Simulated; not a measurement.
Consider the cleavage of the Ga–Ge bond: `[GaH2][GeH3]` + `CCO` → `CC[O][GaH2]` + GeH₄.

Isolated molecules relaxed with PBE0-D4/def2-TZVP; ΔE leaves out vibrations. CBS: MP2 limit from def2 TZ/QZ plus the TZ coupled-cluster correction, frozen cores. DFT in def2-TZVPP. For Ga, Ge outer-core shells are correlated without core-valence functions, which leaves a few kJ/mol of doubt a bond. Scalar relativity is left out up to krypton. Each species was taken in one conformer, which may not be the lowest.

Is it downhill or uphill in electronic energy at CCSD(T)/CBS, and by how much? (Estimate.)

Computed: Downhill: ΔE = -28.7 kJ/mol.

What do these levels give: revPBE-D4, r2SCANh-D4, PBE, revPBE, HF/def2-QZVPP, MP2/def2-QZVPP? (An estimate is asked.)

The calculation gave: revPBE-D4 -25.0, r2SCANh-D4 -28.0, PBE -18.7, revPBE -15.1, HF/def2-QZVPP -31.1, MP2/def2-QZVPP -34.6 kJ/mol.

Largest T1 diagnostic among the species: 0.014.

Leaving LDA and LC-ωPBE aside and taking each functional with its dispersion term where it has one, the values, not all of them listed here, spread over 20.5 kJ/mol, from B97M-V to HSE06-D4. LDA lies −9.7 kJ/mol from PBE without D4. From r2SCAN to r2SCAN0 (25 % exact exchange), in def2-TZVPP and without D4, ΔE moves by +5.6 kJ/mol. The D4 term adds −4.9 kJ/mol with B3LYP and −2.6 kJ/mol with PBE0; it sums over pairs of atoms, weighted by their polarisabilities, and B3LYP, whose exchange is more repulsive, gets the larger term.

B3LYP here is the variant with VWN-RPA as its local correlation; programs differ in this.

Wall times of runs on species here (5 to 11 atoms): revPBE-D4/def2-TZVPP single point (4 runs), 0.55 to 1.9 s each; PBE0-D4/def2-TZVPP single point (4 runs), 0.7 to 3 s each; r2SCANh-D4/def2-TZVPP single point (4 runs), 1.2 to 4.9 s each; PBE0-D4/def2-TZVP relaxation (4 runs), 2.5 to 44 s each; CCSD(T)/def2-TZVPP single point (4 runs), 2.8 s to 6.7 min each; PBE0-D4/def2-TZVP vibrational analysis (4 runs), 17 s to 2.6 min each. They ran on 2 to 4 threads (processor not recorded). The program was a development build.
